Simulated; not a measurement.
Q: Excited configurations of Db+: one electron is placed in a higher orbital outside [Rn] 5f14 6d2 7s1. The ground configuration is [Rn] 5f14 6d2 7s2. Calculated with a radial shooting solver on a logarithmic mesh with Libxc functionals: scalar-relativistic Kohn-Sham, LDA (Slater exchange, Perdew-Wang correlation), spin-unpolarised, spherical densities, point nucleus. Excitation = E - E(ground); binding = E(ion) - E, where the ion is the core of charge +2; n* = 2/sqrt(2 binding) in atomic units, and the quantum defect is n - n*.

outer orbital  excitation (eV)  binding (eV)     n*  quantum defect  eigenvalue (eV)  <r> (bohr)
6f                      13.634         3.709  3.831           2.169           -2.530       7.880
7p                       7.069        10.273  2.302           4.698           -7.665       3.984
7d                      12.121         5.222  3.228           3.772           -3.831       6.692

Estimate the row for 7f.

A: excitation (eV) 14.813; binding (eV) 2.530; n* 4.638; quantum defect 2.362; eigenvalue (eV) -1.886; <r> (bohr) 13.71. The Delta-SCF ionisation energy is 17.343 eV (NIST Atomic Spectra Database: 14 eV, theoretical). Self-interaction in the functional shifts the binding energies and quantum defects, so they are the method's values and not measured ones. Spin polarisation and multiplet splitting are left out, so open shells lie too high by an amount that depends on their filling. Spin-orbit splitting is averaged out at the scalar-relativistic level.

Beside tabulated values, note that spin-unpolarised runs miss the spin-polarisation part of the exchange energy of open shells, and scalar-relativistic runs lack spin-orbit coupling.

Timing: 6 timed runs behind this took 0.2 to 0.23 s of wall time each (median 0.2 s), on one thread (processor not recorded).
